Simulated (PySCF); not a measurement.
The aim was a calculation of Cl$_{4}$Ge, triplet, at a GFN2-xTB geometry (a higher spin typed on purpose: for a closed-shell molecule this is an excited state) with PySCF with TPSS/6-31G.

Here is a job for PySCF.
```python
from pyscf import gto, scf, dft

mol = gto.Mole()
mol.atom = '''
    Cl   -0.62004284   -1.43901339   -1.90339628
    Ge   -0.09157131   -0.50732928    0.07201132
    Cl    2.09463136   -0.43724732    0.09686443
    Cl   -0.59908042    1.75098242   -0.43835642
    Cl   -0.70313857    1.08025107    2.10933753
'''
mol.basis = '6-31g'
mol.spin = 2
mol.verbose = 4
mol.build()

mf = dft.UKS(mol)
mf.xc = 'tpss,'
mf.kernel()
```

The log (banner, timings and long lists left out):

```
PySCF version 2.14.0

[INPUT] verbose = 4
[INPUT] num. atoms = 5
[INPUT] num. electrons = 100
[INPUT] charge = 0
[INPUT] spin (= nelec alpha-beta = 2S) = 2
[INPUT] symmetry False subgroup None
[INPUT] Mole.unit = angstrom
[INPUT] Symbol           X                Y                Z      unit          X                Y                Z       unit  Magmom
[INPUT]  1 Cl    -0.620042840000  -1.439013390000  -1.903396280000 AA   -1.171711153098  -2.719341196682  -3.596897675716 Bohr   0.0
[INPUT]  2 Ge    -0.091571310000  -0.507329280000   0.072011320000 AA   -0.173044696768  -0.958713394173   0.136081672668 Bohr   0.0
[INPUT]  3 Cl     2.094631360000  -0.437247320000   0.096864430000 AA    3.958279602325  -0.826277683500   0.183047243912 Bohr   0.0
[INPUT]  4 Cl    -0.599080420000   1.750982420000  -0.438356420000 AA   -1.132097920389   3.308877222728  -0.828373578745 Bohr   0.0
[INPUT]  5 Cl    -0.703138570000   1.080251070000   2.109337530000 AA   -1.328739324918   2.041378668068   3.986070235967 Bohr   0.0

nuclear repulsion = 751.099256603421
number of shells = 39
number of NR pGTOs = 274
number of NR cGTOs = 79
basis = 6-31g
ecp = {}

******** <class 'pyscf.dft.uks.UKS'> ********
method = UKS
initial guess = minao
damping factor = 0
level_shift factor = 0
DIIS = <class 'pyscf.scf.diis.CDIIS'>
diis_start_cycle = 1
diis_space = 8
diis_damp = 0
SCF conv_tol = 1e-09
SCF conv_tol_grad = None
SCF max_cycles = 50
direct_scf = True
direct_scf_tol = 1e-13
number electrons alpha = 51  beta = 49
XC library pyscf.dft.libxc version 7.1.2
    S. Lehtola, C. Steigemann, M. J. T. Oliveira, and M. A. L. Marques,  SoftwareX 7, 1–5 (2018)
XC functionals = tpss,
    J. Tao, J. P. Perdew, V. N. Staroverov, and G. E. Scuseria,  Phys. Rev. Lett. 91, 146401 (2003)
    J. P. Perdew, J. Tao, V. N. Staroverov, and G. E. Scuseria,  J. Chem. Phys. 120, 6898 (2004)
radial grids:
    Treutler-Ahlrichs [JCP 102, 346 (1995); DOI:10.1063/1.469408] (M4) radial grids

becke partition: Becke, JCP 88, 2547 (1988); DOI:10.1063/1.454033
pruning grids: <function nwchem_prune>
grids dens level: 3
symmetrized grids: False
atomic radii adjust function: <function treutler_atomic_radii_adjust>
small_rho_cutoff = 0
Set gradient conv threshold to 3.16228e-05
tot grids = 96160
init E= -3912.83374992853

cycle= 1 E= -3913.08689026802  delta_E= -0.253  |g|= 0.347  |ddm|=  1.9
cycle= 2 E= -3912.70408137755  delta_E= 0.383  |g|= 0.826  |ddm|= 2.04
cycle= 3 E= -3913.18851918442  delta_E= -0.484  |g|= 0.0967  |ddm|= 1.36
cycle= 4 E= -3913.19415881974  delta_E= -0.00564  |g|= 0.0591  |ddm|= 0.298
cycle= 5 E= -3913.19677850233  delta_E= -0.00262  |g|= 0.0191  |ddm|= 0.119
cycle= 6 E= -3913.19698312173  delta_E= -0.000205  |g|= 0.00961  |ddm|= 0.0444
cycle= 7 E= -3913.19705329305  delta_E= -7.02e-05  |g|= 0.00392  |ddm|= 0.0212
cycle= 8 E= -3913.1970653113  delta_E= -1.2e-05  |g|= 0.00116  |ddm|= 0.0085
cycle= 9 E= -3913.19706620756  delta_E= -8.96e-07  |g|= 0.000352  |ddm|= 0.00237
cycle= 10 E= -3913.19706632068  delta_E= -1.13e-07  |g|= 7.36e-05  |ddm|= 0.000915
cycle= 11 E= -3913.19706632675  delta_E= -6.08e-09  |g|= 1.92e-05  |ddm|= 0.000227
cycle= 12 E= -3913.19706632717  delta_E= -4.18e-10  |g|= 3.41e-06  |ddm|= 5.71e-05
Extra cycle  E= -3913.19706632715  delta_E= 2.18e-11  |g|= 7.36e-06  |ddm|= 2.16e-05
converged SCF energy = -3913.19706632715  <S^2> = 2.0041157  2S+1 = 3.0027426
```

### Question
Why isn't this the intended calculation, and what should change?

### Answer
A comma was put behind the name, which keeps the exchange part alone. The run ends without an error, but with the wrong result: -3913.19707 Eh against -3917.41553 Eh for the correct input (4.22 Eh). Signs: functional in use tpss, in place of tpss. Mend: 'tpss'.
```diff
 mf = dft.UKS(mol)
-mf.xc = 'tpss,'
+mf.xc = 'tpss'
 mf.kernel()
```
